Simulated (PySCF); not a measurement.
## Computed structure and properties of Dy(NCS)2

System: Dy(NCS)2 (singlet in the valence; each metal's 4f electrons, 10 of them, lie in its core potential, out of spins and levels); start: template (C2v). Method: PySCF 2.14.0, RKS PBE0, Dy lcecp-0-SVP with ECP56, N def2-SVP, C def2-SVP, S def2-SVP; non-relativistic Hamiltonian with scalar-relativistic core potentials where named; density fitting; no spin-orbit coupling.

Input of the relaxation:

```python
mol = gto.M(atom='''
Dy     0.00000     0.00000    -0.72282
N      2.26440    -0.00000     0.29058
C      3.35060    -0.00000     0.77668
S      4.82010    -0.00000     1.43428
N     -2.26440     0.00000     0.29058
C     -3.35060     0.00000     0.77668
S     -4.82010     0.00000     1.43428''',
    basis={'Dy': 'lcecp-0-SVP', 'N': 'def2-SVP', 'C': 'def2-SVP', 'S': 'def2-SVP'},
    ecp={'Dy': 'lcecp-0-SVP'},
    charge=0, spin=0)
mf = dft.RKS(mol, xc='PBE0')
mf.grids.atom_grid = (50, 194)  # f atoms: unpruned, at least (60, 302)
mf = mf.density_fit()  # fitting sets: Dy AutoAux, N def2-universal-JKFIT, C def2-universal-JKFIT, S def2-universal-JKFIT
mf.conv_tol = 1e-08; mf.max_cycle = 55
mf.kernel(dm0)  # dm0: converged density of the start geometry
# quasi-Newton relaxation in Cartesian coordinates to a largest gradient under 0.00045 Eh/bohr, steps kept in the point group
```

Run from Python with OMP_NUM_THREADS=2; the lines above give its settings. Where DIIS fails, smearing, a level shift and second-order steps follow.
It took 82 s on 2 threads of Arm Neoverse V1, with other jobs on the host, from the converged density of the start.

Course of the relaxation:

```
step  energy above end (eV)  largest force component within the symmetry (eV/Å)
   0                 0.2874                                               1.723
   1                 0.1215                                               0.901
   2                 0.0068                                               0.232
   3                 0.0048                                               0.043
   4                 0.0044                                               0.037
   5                 0.0029                                               0.093
   6                 0.0014                                               0.104
   7                 0.0007                                               0.026
   8                 0.0006                                               0.023
   9                 0.0006                                               0.027
  10                 0.0005                                               0.024
  11                 0.0003                                               0.023
  12                 0.0002                                               0.027
  13                 0.0001                                               0.016
  14                 0.0000                                               0.014
```

Relaxed geometry (C2v):

```xyz
7

Dy    0.0000    0.0000   -0.2973
N     2.2306    0.0000    0.3579
C     3.3721    0.0000    0.7257
S     4.8905    0.0000    1.2052
N    -2.2306    0.0000    0.3579
C    -3.3721    0.0000    0.7257
S    -4.8905    0.0000    1.2052
```

```csv
contact,Å
Dy1–N2 (NCS),2.325
Dy1–N5 (NCS),2.325
```

On the finer grid (75, 302):

- HOMO: not given (4f levels lie in the core)
- LUMO: not given (4f levels lie in the core)
- Dipole about the centre of mass: 5.65 D
- Set of Mulliken populations of Dy1 outside the core potential: s 2.15, p 6.15, d 0.54, f 0.02
- D3(BJ) dispersion energy (not in the energies): -0.185 eV

```json
{"atom": "Dy1", "Mulliken (e)": "1.13", "Löwdin (e)": "0.95", "spin (e)": "0.00"}
{"atom": "N2", "Mulliken (e)": "-0.38", "Löwdin (e)": "-0.33", "spin (e)": "0.00"}
{"atom": "C3", "Mulliken (e)": "0.04", "Löwdin (e)": "-0.12", "spin (e)": "0.00"}
{"atom": "S4", "Mulliken (e)": "-0.22", "Löwdin (e)": "-0.03", "spin (e)": "0.00"}
{"atom": "N5", "Mulliken (e)": "-0.38", "Löwdin (e)": "-0.33", "spin (e)": "0.00"}
{"atom": "C6", "Mulliken (e)": "0.04", "Löwdin (e)": "-0.12", "spin (e)": "0.00"}
{"atom": "S7", "Mulliken (e)": "-0.22", "Löwdin (e)": "-0.03", "spin (e)": "0.00"}
```

The 4f levels lie in the core potential and are missing. Their spin isn't counted.

On the grid (50, 194), as all that follows. Harmonic modes: a minimum within the noise of the softest modes; lowest 13 cm⁻¹ (negative: unstable), highest 2127 cm⁻¹, zero-point energy 0.556 eV.

Taking off one NCS (charge -1, singlet; the rest: singlet) in vacuum, both parts rigid, costs 6.91 eV; the small basis without counterpoise inflates it. Most of it is the attraction of opposite charges; other ways to part are cheaper, and one spin state was tried for the rest.

Rigid scan of NCS along the line from its metal:

distance to N2 (Å), energy (eV) and a bar:
```
     2.02      0.696 ########
     2.12      0.268 ###
     2.22      0.058 #
     2.32      0.000 
     2.42      0.046 #
     2.52      0.161 ##
     2.72      0.509 ######
     3.02      1.127 #############
     3.42      1.906 ######################
     3.92      2.657 ##############################
```

One start shape was tried, so this needn't be the lowest isomer.

An lcecp potential fixes the number of 4f electrons, so in runs with it no electron can move into or out of that shell; real Dy(II) is rare or takes another configuration.
